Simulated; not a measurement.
Species: the polonium ion Po+. Configuration: [Xe] 4f14 5d10 6p3 5f2 (not the ground configuration). Method: scalar-relativistic Kohn-Sham, PBE, spin-polarised, spherical densities, finite nucleus; open shells are filled with parallel spins first (spin-orbit coupling, left out, can overturn this in heavy ions); Fermi nuclear charge, rms radius 5.5628 fm; computed with a radial shooting solver on a logarithmic mesh with Libxc functionals.

Radial electron density D(r) = 4 pi r^2 rho(r):

r (bohr)  D(r) (e/bohr)  spin D(r)
0.003062          57.49   0.000149
0.004251          78.87   0.000433
0.005854          99.74    0.00118
0.008127          114.9    0.00312
0.01128           117.5    0.00764
0.01566           108.9     0.0167
0.02157           105.3     0.0303
0.02994           125.0     0.0420
0.04156           155.8     0.0331
0.0577            153.0  -0.000497
0.07945           127.2   -0.00194
0.1103            140.7     0.0634
0.1531            143.6     0.0504
0.2126            93.35     0.0222
0.2927            96.73      0.154
0.4063            90.97     0.0274
0.5641            43.32      0.164
0.783             28.59      0.333
1.087             19.18    0.00617
1.497             7.671      0.977
2.078             3.139       2.06
2.885             1.505       1.43
4.005            0.5665      0.565
5.515            0.2766      0.277
7.656            0.1175      0.118
10.63           0.02431     0.0243
14.75          0.001622    0.00162

D(r) has 4 maxima, at r = 0.0102, 0.0480, 0.134, 0.338 bohr, and minima at 0.0199, 0.0854, 0.242 bohr, inside which lie 1.87, 10.96, 30.11 electrons.

The calculation behind this took 0.33 s (wall time) on one thread (processor not recorded).
